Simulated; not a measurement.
Q: All-electron atom: Ac3+ in [Rn]. Calculated with a radial shooting solver on a logarithmic mesh with Libxc functionals: non-relativistic Kohn-Sham, Slater X-alpha with alpha = 0.667, spin-polarised, spherical densities, point nucleus; relativity is left out, which matters for an element this heavy. Some entries of the table are withheld. Estimate them.

orbital  occ.  eigenvalue (hartree)  <1/r> (bohr^-1)  r(max) (bohr)
1s          2             -3443.793            88.40        0.01129
2s          2             -593.3190            20.93        0.06114
2p          6             -573.4570            20.98        0.04732
3s          2             -148.0250            8.209         0.1657
3p          6             -138.3581            8.175         0.1553
3d         10             -120.2445            8.123         0.1212
4s          2             -36.86781            3.686         0.3632
4p          6             -32.47140            3.608         0.3602
4d         10             -24.28028            3.452         0.3483
4f         14             -12.98814            3.198         0.2981
5s          2              -8.42897              (1)         0.7573
5p          6              -6.78118            1.590         0.7841
5d         10              -3.93922              (2)            (3)
6s          2                   (4)           0.7252          1.636
6p          6              -1.44216           0.6454          1.796

A: 
(1) 5s <1/r> (bohr^-1): 1.682
(2) 5d <1/r> (bohr^-1): 1.381
(3) 5d r(max) (bohr): 0.8549
(4) 6s eigenvalue (hartree): -1.90406

The calculation behind this took 0.21 s of wall time on one thread (processor not recorded).
